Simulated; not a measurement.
Bh II, 106 electrons, occupied as [Rn] 5f14 6d4 7p2 (not the ground configuration).

Calculated with a radial shooting solver on a logarithmic mesh with Libxc functionals: Dirac Kohn-Sham, Wu-Cohen GGA, spin-unpolarised, spherical densities, finite nucleus; open shells fill j = l - 1/2 first; Fermi nuclear charge, rms radius 5.97 fm (estimated from 0.836 A^(1/3) + 0.57 fm).

Energy parts (eV):
total: -1137154.22
kinetic: 1547082.53
electron-nucleus: -3077846.15
Hartree: 410967.34
exchange-correlation: -17357.94

Orbitals (lengths in bohr, moments of r in powers of bohr; <r^-3> diverges for s and p1/2):
| orbital | occ. | eigenvalue (eV) | <r^2> | <1/r> | <r> | <r^-3> | small-component weight |
|---|---|---|---|---|---|---|---|
| 1s1/2 | 2 | -169244.8 | 0.0001653 | 166.1 | 0.01070 | - | 1.83e-01 |
| 2s1/2 | 2 | -33640.86 | 0.002367 | 43.78 | 0.04395 | - | 4.47e-02 |
| 2p1/2 | 2 | -32704.71 | 0.001554 | 44.12 | 0.03454 | - | 4.52e-02 |
| 2p3/2 | 4 | -24313.97 | 0.002704 | 27.22 | 0.04705 | 62100 | 3.52e-02 |
| 3s1/2 | 2 | -8896.423 | 0.01551 | 15.53 | 0.1157 | - | 1.56e-02 |
| 3p1/2 | 2 | -8445.358 | 0.01364 | 15.52 | 0.1074 | - | 1.57e-02 |
| 3p3/2 | 4 | -6438.215 | 0.01962 | 11.02 | 0.1297 | 16500 | 1.27e-02 |
| 3d3/2 | 4 | -5729.217 | 0.01443 | 10.92 | 0.1108 | 2980 | 1.26e-02 |
| 3d5/2 | 6 | -5366.889 | 0.01597 | 10.19 | 0.1171 | 2063 | 1.20e-02 |
| 4s1/2 | 2 | -2474.948 | 0.07007 | 6.637 | 0.2487 | - | 6.00e-03 |
| 4p1/2 | 2 | -2258.024 | 0.06836 | 6.549 | 0.2446 | - | 5.92e-03 |
| 4p3/2 | 4 | -1696.965 | 0.09296 | 5.014 | 0.2860 | 4726 | 4.79e-03 |
| 4d3/2 | 4 | -1357.164 | 0.08907 | 4.845 | 0.2781 | 827.3 | 4.56e-03 |
| 4d5/2 | 6 | -1262.298 | 0.09625 | 4.584 | 0.2894 | 553.4 | 4.32e-03 |
| 4f5/2 | 6 | -815.0715 | 0.08408 | 4.362 | 0.2696 | 148.0 | 3.97e-03 |
| 4f7/2 | 8 | -787.7267 | 0.08728 | 4.265 | 0.2749 | 135.2 | 3.86e-03 |
| 5s1/2 | 2 | -614.2982 | 0.2768 | 3.049 | 0.4973 | - | 2.20e-03 |
| 5p1/2 | 2 | -520.1832 | 0.2900 | 2.943 | 0.5078 | - | 2.09e-03 |
| 5p3/2 | 4 | -365.7970 | 0.3935 | 2.346 | 0.5919 | 1291 | 1.64e-03 |
| 5d3/2 | 4 | -228.3582 | 0.4568 | 2.135 | 0.6345 | 199.8 | 1.40e-03 |
| 5d5/2 | 6 | -205.9996 | 0.4962 | 2.027 | 0.6613 | 130.6 | 1.31e-03 |
| 6s1/2 | 2 | -107.4772 | 1.243 | 1.306 | 1.056 | - | 5.88e-04 |
| 6p1/2 | 2 | -76.3918 | 1.473 | 1.188 | 1.146 | - | 4.97e-04 |
| 6p3/2 | 4 | -48.6346 | 2.192 | 0.9315 | 1.397 | 214.6 | 3.34e-04 |
| 5f5/2 | 6 | -48.6295 | 0.7963 | 1.596 | 0.8215 | 23.08 | 8.56e-04 |
| 5f7/2 | 8 | -44.5425 | 0.8414 | 1.551 | 0.8436 | 20.56 | 8.18e-04 |
| 7s1/2 | 0 | -16.0411 | 7.976 | 0.4763 | 2.669 | - | 8.96e-05 |
| 6d3/2 | 4 | -15.4274 | 4.428 | 0.6571 | 1.955 | 17.71 | 1.65e-04 |
| 6d5/2 | 0 | -13.5378 | 5.085 | 0.6108 | 2.093 | 10.70 | 1.43e-04 |
| 7p1/2 | 2 | -10.0092 | 11.67 | 0.3908 | 3.218 | - | 5.97e-05 |
| 7p3/2 | 0 | -7.2738 | 17.54 | 0.3150 | 3.946 | 21.48 | 4.04e-05 |

The highest occupied level is 7p1/2 at -10.009 eV. The configuration is held as typed, so some empty levels lie below it. The electron density at the nucleus is 2.242e+07 e/bohr^3. Summed over all electrons, <r^2> = 77.37 bohr^2, which gives a Langevin (diamagnetic) susceptibility term of -61.3 x 10^-6 cm^3/mol.

Cost: the calculation behind this needed 0.22 s of wall time on one thread (processor not recorded).
